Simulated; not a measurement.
Species: Mt. Configuration: [Rn] 5f14 6d7 7s2 (a chosen configuration; the ground configuration is not known). Calculated with a radial shooting solver on a logarithmic mesh with Libxc functionals: scalar-relativistic Kohn-Sham, SCAN, spin-polarised, spherical densities, finite nucleus; open shells are filled with parallel spins first (spin-orbit coupling, left out, can overturn this in heavy ions); meta-GGA in the generalised Kohn-Sham scheme; Fermi nuclear charge, rms radius 6.02 fm (estimated from 0.836 A^(1/3) + 0.57 fm).

Normalised radial functions P(r) = r R(r), r in bohr:

r           5f up    7s up
0.001012   0.0000   0.0444
0.001382   0.0000   0.0508
0.001888   0.0000   0.0565
0.002579   0.0000   0.0605
0.003524   0.0000   0.0613
0.004814   0.0000   0.0564
0.006577   0.0001   0.0432
0.008985   0.0003   0.0194
0.01227    0.0010  -0.0149
0.01677    0.0029  -0.0540
0.02291    0.0083  -0.0834
0.03155    0.0230  -0.0795
0.0431     0.0584  -0.0240
0.05888    0.1354   0.0672
0.08044    0.2784   0.1215
0.1099     0.4858   0.0525
0.1501     0.6782  -0.1089
0.2051     0.6642  -0.1523
0.2802     0.2586   0.0496
0.3828    -0.4748   0.2299
0.523     -1.1127   0.0381
0.7145    -1.2389  -0.2985
0.9761    -0.9101  -0.2627
1.344     -0.4612   0.2008
1.836     -0.1672   0.6170
2.509     -0.0410   0.6933
3.427     -0.0063   0.4904
4.682     -0.0005   0.2236
6.397     0.0000   0.0634
8.739     0.0000   0.0102

5f up: eigenvalue -50.331 eV, 1 radial node at r = 0.316 bohr, <r> = 0.776 bohr, 90 % of the charge inside 1.18 bohr. 7s up: eigenvalue -8.674 eV, 6 radial nodes at r = 0.0108, 0.0470, 0.122, 0.264, 0.540, 1.19 bohr, <r> = 2.68 bohr, 90 % of the charge inside 3.93 bohr.

The calculation behind this took 0.39 s of wall time on one thread (processor not recorded).
